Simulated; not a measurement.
`BN[SiH2]C` + `[F][Ga]([SiH3])[Cl]` → `C[SiH2][Ga]([F])[Cl]` + `BN[SiH3]`  (redistribution)

Gas-phase electronic energies from the program, PBE0-D4/def2-TZVP geometries. CCSD(T)/CBS adds triple-zeta CCSD(T) − MP2 to the extrapolated MP2 energy (def2 sets, frozen cores). This one scheme is used for every species. Functionals use def2-TZVPP. HSE06 is defined as in plane-wave codes. For Ga outer-core shells are correlated without core-valence functions, which leaves a few kJ/mol of doubt a bond. Scalar relativity is left out up to krypton. Each species was taken in one conformer, which may not be the lowest.

`BN[SiH2]C`:

```xyz
12

B    -0.292   -1.141    1.862
N    -0.687   -0.779    0.571
Si    0.357   -0.291   -0.746
C     0.233    1.538   -1.084
H    -1.120   -1.438    2.677
H     0.875   -1.146    2.132
H    -1.680   -0.788    0.384
H    -0.049   -1.041   -1.966
H     1.737   -0.670   -0.360
H     0.877    1.817   -1.923
H    -0.791    1.824   -1.338
H     0.540    2.115   -0.209
```

`[F][Ga]([SiH3])[Cl]`:

Z-matrix (Å, degrees):
```
Si
Ga 1 2.392
H 1 1.485 2 108.5
H 1 1.483 2 109.4 3 120.4
H 1 1.485 2 108.5 3 -119.3
Cl 2 2.137 1 127.0 3 -121.0
F 2 1.752 1 121.3 3 59.0
```

`C[SiH2][Ga]([F])[Cl]`:

Z-matrix (Å, degrees):
```
C
Si 1 1.870
H 1 1.091 2 110.9
H 1 1.091 2 110.9 3 120.0
H 1 1.092 2 110.2 3 -120.0
Ga 2 2.397 1 111.4 3 -60.0
H 2 1.488 1 111.9 3 59.3
H 2 1.488 1 111.9 3 -179.1
Cl 6 2.142 2 127.4 1 179.5
F 6 1.757 2 121.5 1 -0.5
```

`BN[SiH3]`:

Cartesian coordinates in Å:
```
B -0.336 -0.470 1.448
N 0.306 0.316 0.485
Si 0.114 0.207 -1.247
H -1.104 -1.316 1.088
H -0.109 -0.285 2.609
H 0.947 1.018 0.828
H -0.380 1.497 -1.795
H -0.857 -0.876 -1.522
H 1.419 -0.091 -1.894
```

```csv
level,ΔE (kcal/mol)
BLYP-D4,0.7
BHLYP-D4,0.9
HSE06,1.1
MP2/def2-QZVPP,0.9
```

Problem. What does CCSD(T)/CBS give? (An estimate is asked.)

Solution. The program gave: +1.1 kcal/mol. The listed levels differ from it by -0.4, -0.2, 0.0, -0.2 kcal/mol.

Largest T1 diagnostic among the species: 0.013.

Leaving LDA and LC-ωPBE aside and taking each functional with its dispersion term where it has one, the values, not all of them listed here, spread over 0.7 kcal/mol, from BLYP-D4 to B97M-V.

CCSD(T)/CBS has its own doubt, a few kJ/mol and more with outer-core shells, so smaller differences from it don't rank the levels.

Wall-clock times of runs on species here (7 to 12 atoms): BLYP-D4/def2-TZVPP single point (4 runs), 0.9 to 3.6 s each on 2 to 4 threads; BHLYP-D4/def2-TZVPP single point (4 runs), 1 to 6.5 s each on 2 to 4 threads; MP2/def2-QZVPP single point (3 runs), 6 to 11 s each on 2 to 4 threads, plus one NVIDIA H100 GPU for one of the runs; B97M-V/def2-TZVPP single point (4 runs), 3.5 to 14 s each on 2 to 4 threads; CCSD(T)/def2-QZVPP single point, 17 s on one NVIDIA H100 GPU, with 2 threads; PBE0-D4/def2-TZVP vibrational analysis (4 runs), 32 s to 3.8 min each on 2 to 4 threads, plus one NVIDIA H100 GPU for one of the runs. They ran on AMD EPYC 7R13 or Arm Neoverse V2 (where recorded). Some hosts and some GPUs were shared, so the times are rough. The program was a development build.
